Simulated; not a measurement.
Program: an electronic-structure code. Geometries: PBE0-D4/def2-TZVP. ΔE: electronic, gas phase. CBS: MP2 limit from def2 TZ/QZ plus the TZ coupled-cluster correction, frozen cores. Functionals use def2-TZVPP. For Br outer-core shells are correlated without core-valence functions, which leaves a few kJ/mol of doubt a bond. Scalar relativity is left out up to krypton. One conformer a species, not always the lowest.

Reaction (redistribution): `C[SiH2]BBr` + `[OH][Al]([F])[ZnH]` → `C[SiH2][BH][ZnH]` + `[OH][Al]([F])[Br]`

`C[SiH2]BBr`:

Cartesian coordinates in Å:
```
C 0.268 -1.454 0.135
Si 0.684 0.363 -0.026
B -0.927 1.562 -0.151
Br -2.687 0.836 -0.108
H -0.330 -1.635 1.031
H 1.174 -2.059 0.200
H -0.311 -1.795 -0.727
H 1.515 0.608 -1.243
H 1.492 0.824 1.143
H -0.878 2.750 -0.256
```

`[OH][Al]([F])[ZnH]`:

```xyz
6

O    -0.304    0.388    1.735
Al    0.207   -0.407    0.329
F     0.994   -1.857    0.509
Zn   -0.226    0.592   -1.898
H    -0.170    0.060    2.624
H    -0.501    1.225   -3.299
```

`C[SiH2][BH][ZnH]`:

Cartesian coordinates in Å:
```
C -1.406 -0.934 -0.052
Si 0.339 -0.746 -0.722
B 1.480 0.635 0.171
Zn 0.766 2.263 1.241
H -1.390 -1.301 0.977
H -1.985 -1.642 -0.650
H -1.930 0.025 -0.060
H 0.272 -0.216 -2.126
H 0.981 -2.093 -0.804
H 2.662 0.533 -0.020
H 0.210 3.477 2.045
```

`[OH][Al]([F])[Br]`:

Z-matrix (Å, degrees):
```
Al
O 1 1.676
Br 1 2.233 2 122.9
F 1 1.635 2 118.3 3 180.0
H 2 0.956 1 123.3 3 -0.0
```

| level | ΔE (kcal/mol) |
| --- | --- |
| PBE | 1.3 |
| HF/def2-QZVPP | -3.1 |

Question: What does CCSD(T)/CBS give? (Estimate.)

Answer: Computed: -1.7 kcal/mol. The listed levels differ from it by 3.0, -1.4 kcal/mol.

Largest T1 diagnostic among the species: 0.015.

From PBE to PBE0 (25 % exact exchange), in def2-TZVPP and without D4, ΔE moves by −1.5 kcal/mol.

CCSD(T)/CBS has its own doubt, a few kJ/mol and more with outer-core shells, so smaller differences from it don't rank the levels.

Wall times of runs on species here (5 to 11 atoms): PBE0-D4/def2-TZVPP single point (4 runs), 2.5 to 4 s each on 2 to 4 threads; MP2/def2-QZVPP single point, 16 s on 4 threads; CCSD(T)/def2-TZVPP single point (2 runs), 2.3 to 68 s each on 2 to 4 threads, plus one NVIDIA H100 GPU for one of the runs; PBE0-D4/def2-TZVP vibrational analysis (2 runs), 58 s to 1.8 min each on 2 threads. They ran on various AMD EPYC, Arm Neoverse and Intel Xeon processors. The hosts and some GPUs were shared, and the program was a development build.
